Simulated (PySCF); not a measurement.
## Electron correlation in Lr(86+) (lawrencium, charge +86)

[Ne] 3s2 3p5, 2P determinant. Calculation: PySCF 2.14, in an even-tempered Gaussian basis (16 s from 33 bohr⁻², ratio 2.5; 13 p from 43 bohr⁻², ratio 2.5; 4 d from 170 bohr⁻², ratio 2.7; 4 f from 250 bohr⁻², ratio 2.7); the spin-free X2C one-electron Hamiltonian (Gaussian nucleus). Frozen: 1s2; 15 electrons correlated; the 18 highest virtual orbitals of each spin left out.

```csv
level,correlation energy (mhartree)
CCSD,-739.19
(T),-0.30
CCSD(T),-739.49
```

Diagnostics: T1 = 0.00010, D1 = 0.0004, largest double amplitude 0.008.

Spin-orbit coupling, absent here, splits the open shell strongly.

Cost of the coupled-cluster step: about 26 core-seconds, for 15 correlated electrons.

At this charge the one-electron X2C treatment keeps the bare 1/r₁₂, with no two-electron picture change or Breit term. The effect here is smaller than on the frozen 1s shell; and a scalar Hamiltonian misses the large spin-orbit splitting of the p shells, which matters for ns² → np² pairs.
